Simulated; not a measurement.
Polarisabilities and homonuclear dispersion coefficients (atomic units). All-electron calculation, scalar-relativistic Kohn-Sham, LDA (Slater exchange, Perdew-Wang correlation), spin-polarised, spherical densities, finite nucleus; Fermi nuclear charge, rms radius of each element as measured or else 0.836 A^(1/3) + 0.57 fm. Program: a radial shooting solver on a logarithmic mesh with Libxc functionals. Response by self-consistent Sternheimer equations with the Hartree and adiabatic LDA kernel, the relativistic mass of each level held fixed and spin-orbit coupling left out. "Uncoupled" leaves out the induced potential. Quadrupole and octupole values are given only where no p, d or f shell is open.

species  configuration  alpha1 (bohr^3)  alpha1, uncoupled  alpha2 (bohr^5)  alpha3 (bohr^7)     C6     C8  recommended alpha1
Zn       [Ar] 3d10 4s2            36.16              64.09            294.5             4495  257.5  11710       38.67 +/- 0.3
Ga+      [Ar] 3d10 4s2            16.70              29.58            73.39            602.4  83.53   2172                   -
Ge2+     [Ar] 3d10 4s2            9.853              17.14            28.85            158.2  37.93  680.4                   -
As3+     [Ar] 3d10 4s2            6.522              11.14            14.04            56.65  20.29  274.2                   -
Se4+     [Ar] 3d10 4s2            4.624              7.762            7.753            24.33  12.00  128.6                   -
Br5+     [Ar] 3d10 4s2            3.434              5.678            4.655            11.78  7.592  66.72                   -
Kr6+     [Ar] 3d10 4s2            2.637              4.301            2.969            6.224  5.050  37.28                   -
Rb7+     [Ar] 3d10 4s2            2.077              3.348            1.982            3.509  3.490  22.04                   -
Sr8+     [Ar] 3d10 4s2            1.670              2.662            1.371            2.082  2.487  13.63                   -

Recommended values: Schwerdtfeger and Nagle, table of static dipole polarisabilities (2023 update), measured or computed.

Time and hardware: 9 timed runs behind this took 1.4 to 1.6 s of wall time each (median 1.5 s), on one thread (processor not recorded).
